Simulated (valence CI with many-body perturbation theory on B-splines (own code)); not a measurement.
## Bk84+: electric-dipole lines

Level of theory: valence CI with perturbative core correlation (CI+MBPT): three valence electrons over a frozen Dirac-Fock core [Ne], radial functions for each j: 11 s, 11 p, 9 d, 7 f, 5 g, 2 h, 1 i, with the one-electron correlation potential Σ1, the two-electron term Σ2, the three-electron term Σ3, Breit, model QED; selected CI, second order for the rest (own B-spline code, finite nucleus).

No measured spectrum was set against this ion. As an estimate, large intervals hold to a few tenths of a per cent, small ones and those within an open d or f shell to about a per cent.

Lines 51 to 100 of 273 in falling wavelength, among levels below 32892 × 10³ cm⁻¹, chosen from the strongest by gf and those to the six lowest levels. Wavelengths and rates use the calculated energies. Electric multipoles are in the length gauge, E1 and E2 with the static RPA response of the core. Weak lines are less certain than strong ones. Lines between different terms over intervals too small for the method are left out, as are lines whose strength nearly cancels. The highest levels of a list are the least certain.

Levels are named by their leading jj configuration (3d3/2^4 stands for four electrons in 3d with j = 3/2), which in mixed levels can hold well under half, so a name can repeat and another be missing. Letters in brackets count levels of one name in rising energy.

| λ vac (nm) | Upper | Lower | A (s⁻¹) | S (a.u.) with core polarisation | S without |
| --- | --- | --- | --- | --- | --- |
| 3.240 | (3s 3p1/2 3d3/2) J=3/2 [b] | (3s 3p1/2 3p3/2) J=3/2 [a] | 2.87e+08 | 1.92e-05 | 1.91e-05 |
| 2.353 | (3s 3p1/2 3d5/2) J=5/2 [b] | (3s^2 3d3/2) J=3/2 | 1.50e+11 | 5.78e-03 | 5.83e-03 |
| 2.286 | (3p1/2^2 3d5/2) J=5/2 | (3s 3p1/2 3d3/2) J=3/2 [b] | 1.22e+11 | 4.31e-03 | 4.34e-03 |
| 2.272 | (3p1/2 3p3/2 3d5/2) J=9/2 | (3s 3p3/2 3d3/2) J=7/2 | 9.89e+10 | 5.73e-03 | 5.78e-03 |
| 2.259 | (3s 3p3/2 3d5/2) J=3/2 [a] | (3s 3p3/2^2) J=3/2 | 3.84e+11 | 8.75e-03 | 8.83e-03 |
| 2.216 | (3s 3p1/2 3d5/2) J=5/2 [a] | (3s 3p1/2 3p3/2) J=3/2 [b] | 1.04e+09 | 3.36e-05 | 3.39e-05 |
| 2.170 | (3s 3d3/2 3d5/2) J=3/2 [b] | (3s 3p3/2 3d3/2) J=1/2 [b] | 3.95e+11 | 7.98e-03 | 8.05e-03 |
| 2.168 | (3s 3d3/2 3d5/2) J=7/2 [b] | (3s 3p3/2 3d3/2) J=5/2 [c] | 9.43e+11 | 3.80e-02 | 3.83e-02 |
| 2.166 | (3s 3d3/2 3d5/2) J=5/2 [b] | (3s 3p3/2 3d3/2) J=5/2 [c] | 3.46e+11 | 1.04e-02 | 1.05e-02 |
| 2.139 | (3s 3p1/2 3d5/2) J=3/2 | (3s 3p1/2 3p3/2) J=1/2 | 8.56e+11 | 1.65e-02 | 1.67e-02 |
| 2.132 | (3s 3p1/2 3d5/2) J=5/2 [a] | (3s 3p1/2 3p3/2) J=5/2 | 3.40e+10 | 9.74e-04 | 9.83e-04 |
| 2.130 | (3p1/2 3p3/2 3d5/2) J=3/2 [a] | (3p1/2 3p3/2^2) J=3/2 | 5.19e+11 | 9.91e-03 | 1.00e-02 |
| 2.125 | (3s 3d3/2 3d5/2) J=1/2 | (3s 3p3/2 3d3/2) J=1/2 [b] | 9.81e+11 | 9.29e-03 | 9.38e-03 |
| 2.114 | (3p1/2 3p3/2 3d5/2) J=5/2 [b] | (3s 3p3/2 3d3/2) J=3/2 [a] | 1.55e+11 | 4.33e-03 | 4.37e-03 |
| 2.110 | (3s 3d3/2 3d5/2) J=5/2 [b] | (3s 3p3/2 3d3/2) J=3/2 [b] | 6.03e+11 | 1.68e-02 | 1.69e-02 |
| 2.107 | (3s 3d3/2 3d5/2) J=5/2 [a] | (3s 3p3/2 3d3/2) J=5/2 [b] | 1.20e+11 | 3.33e-03 | 3.36e-03 |
| 2.100 | (3p1/2 3p3/2 3d5/2) J=1/2 | (3p1/2 3p3/2^2) J=1/2 | 8.34e+11 | 7.62e-03 | 7.69e-03 |
| 2.097 | (3s 3p3/2 3d5/2) J=1/2 | (3s 3p3/2^2) J=1/2 | 1.28e+12 | 1.17e-02 | 1.18e-02 |
| 2.083 | (3s 3p3/2 3d5/2) J=5/2 [a] | (3s 3p3/2^2) J=5/2 | 8.79e+11 | 2.35e-02 | 2.37e-02 |
| 2.079 | (3s 3p1/2 3d5/2) J=5/2 [b] | (3s 3p1/2 3p3/2) J=3/2 [b] | 6.63e+11 | 1.76e-02 | 1.78e-02 |
| 2.075 | (3s 3d3/2 3d5/2) J=7/2 [a] | (3s 3p3/2 3d3/2) J=5/2 [b] | 1.25e+12 | 4.39e-02 | 4.44e-02 |
| 2.073 | (3s 3p3/2 3d5/2) J=3/2 [b] | (3s 3p3/2^2) J=3/2 | 1.93e+11 | 3.39e-03 | 3.42e-03 |
| 2.072 | (3p1/2 3p3/2 3d5/2) J=3/2 [b] | (3p1/2 3p3/2^2) J=1/2 | 5.93e+11 | 1.04e-02 | 1.05e-02 |
| 2.072 | (3s 3d3/2 3d5/2) J=3/2 [b] | (3s 3p3/2 3d3/2) J=3/2 [b] | 5.52e+11 | 9.70e-03 | 9.79e-03 |
| 2.066 | (3p1/2 3p3/2 3d5/2) J=5/2 [a] | (3s 3p3/2 3d3/2) J=5/2 [a] | 5.75e+11 | 1.50e-02 | 1.52e-02 |
| 2.065 | (3s 3p3/2 3d5/2) J=5/2 [b] | (3s 3p3/2^2) J=3/2 | 1.93e+12 | 5.03e-02 | 5.07e-02 |
| 2.064 | (3s 3p1/2 3d5/2) J=3/2 | (3s 3p1/2 3p3/2) J=3/2 [b] | 2.18e+11 | 3.78e-03 | 3.81e-03 |
| 2.059 | (3s 3d3/2 3d5/2) J=5/2 [a] | (3s 3p3/2 3d3/2) J=3/2 [a] | 9.47e+11 | 2.45e-02 | 2.47e-02 |
| 2.055 | (3s^2 3d5/2) J=5/2 | (3s^2 3p3/2) J=3/2 | 1.22e+12 | 3.13e-02 | 3.16e-02 |
| 2.055 | (3p1/2^2 3d5/2) J=5/2 | (3p1/2^2 3p3/2) J=3/2 | 6.52e+11 | 1.68e-02 | 1.69e-02 |
| 2.052 | (3s 3d3/2 3d5/2) J=3/2 [a] | (3p1/2 3p3/2^2) J=1/2 | 2.87e+11 | 4.90e-03 | 4.94e-03 |
| 2.052 | (3s 3p1/2 3d5/2) J=7/2 | (3s 3p1/2 3p3/2) J=5/2 | 9.61e+11 | 3.28e-02 | 3.31e-02 |
| 2.047 | (3p1/2 3p3/2 3d5/2) J=5/2 [b] | (3p1/2 3p3/2^2) J=3/2 | 1.54e+12 | 3.92e-02 | 3.95e-02 |
| 2.047 | (3s 3p3/2 3d5/2) J=7/2 [a] | (3s 3p3/2^2) J=5/2 | 1.36e+12 | 4.60e-02 | 4.64e-02 |
| 2.039 | (3s 3p3/2 3d5/2) J=3/2 [b] | (3s 3p3/2^2) J=1/2 | 9.59e+11 | 1.60e-02 | 1.62e-02 |
| 2.037 | (3s 3p1/2 3d5/2) J=5/2 [a] | (3s 3p1/2 3p3/2) J=3/2 [a] | 1.12e+12 | 2.80e-02 | 2.83e-02 |
| 2.036 | (3p1/2 3p3/2 3d5/2) J=3/2 [b] | (3s 3p3/2 3d3/2) J=1/2 [a] | 2.34e+11 | 3.91e-03 | 3.94e-03 |
| 2.028 | (3p1/2 3p3/2 3d5/2) J=7/2 [b] | (3s 3p3/2 3d3/2) J=5/2 [a] | 1.29e+12 | 4.26e-02 | 4.30e-02 |
| 2.025 | (3s 3d3/2 3d5/2) J=3/2 [a] | (3s 3p3/2 3d3/2) J=3/2 [a] | 2.46e+11 | 4.03e-03 | 4.07e-03 |
| 2.023 | (3s 3p3/2 3d5/2) J=3/2 [a] | (3s 3p3/2^2) J=5/2 | 2.22e+11 | 3.63e-03 | 3.66e-03 |
| 2.017 | (3s 3d3/2 3d5/2) J=3/2 [a] | (3s 3p3/2 3d3/2) J=1/2 [a] | 6.37e+11 | 1.03e-02 | 1.04e-02 |
| 2.004 | (3s 3p1/2 3d5/2) J=5/2 [b] | (3s 3p1/2 3p3/2) J=5/2 | 2.31e+11 | 5.51e-03 | 5.56e-03 |
| 1.992 | (3s 3d3/2 3d5/2) J=9/2 | (3s 3p3/2 3d3/2) J=7/2 | 1.15e+12 | 4.47e-02 | 4.51e-02 |
| 1.991 | (3s 3p1/2 3d5/2) J=3/2 | (3s 3p1/2 3p3/2) J=5/2 | 3.32e+10 | 5.17e-04 | 5.22e-04 |
| 1.978 | (3s 3d3/2 3d5/2) J=5/2 [b] | (3s 3p3/2 3d3/2) J=5/2 [b] | 1.85e+11 | 4.24e-03 | 4.28e-03 |
| 1.965 | (3p1/2^2 3d5/2) J=5/2 | (3s 3p1/2 3d3/2) J=3/2 [a] | 1.34e+11 | 3.02e-03 | 3.05e-03 |
| 1.963 | (3s 3d3/2 3d5/2) J=7/2 [b] | (3s 3p3/2 3d3/2) J=7/2 | 2.05e+11 | 6.11e-03 | 6.17e-03 |
| 1.951 | (3s 3p3/2 3d5/2) J=7/2 [b] | (3s 3p3/2^2) J=5/2 | 6.32e+11 | 1.85e-02 | 1.87e-02 |
| 1.921 | (3s 3p1/2 3d5/2) J=5/2 [b] | (3s 3p1/2 3p3/2) J=3/2 [a] | 5.84e+09 | 1.23e-04 | 1.24e-04 |
| 1.909 | (3s 3p1/2 3d5/2) J=3/2 | (3s 3p1/2 3p3/2) J=3/2 [a] | 1.09e+11 | 1.50e-03 | 1.51e-03 |

Run time: the calculation behind this took 1.7 min of wall time on one thread of Arm Neoverse V1. The host was shared with other jobs, which can slow a run.
